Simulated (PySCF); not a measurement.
C5H6O2, SMILES C#CCC1OCO1.

Geometry: PBE0-D3(BJ)/def2-SVP. This is a generated structure with no PubChem entry under its InChIKey; it may be hypothetical. Other conformers were not sampled.

Computed with PBE/def2-TZVP in PySCF.

Symmetry labels are those of the subgroup Cs that the program uses (full group Cs).

Computed valence orbital energies around the gap with their symmetry:
| orbital | symmetry | energy (eV) |
|---|---|---|
| HOMO−7 | A" | -10.71 |
| HOMO−6 | A' | -10.30 |
| HOMO−5 | A' | -9.63 |
| HOMO−4 | A" | -7.94 |
| HOMO−3 | A" | -7.29 |
| HOMO−2 | A' | -6.80 |
| HOMO−1 | A" | -6.59 |
| HOMO | A' | -5.77 |
| LUMO | A' | -0.25 |
| LUMO+1 | A" | 0.00 |
| LUMO+2 | A" | 0.19 |
| LUMO+3 | A' | 0.81 |
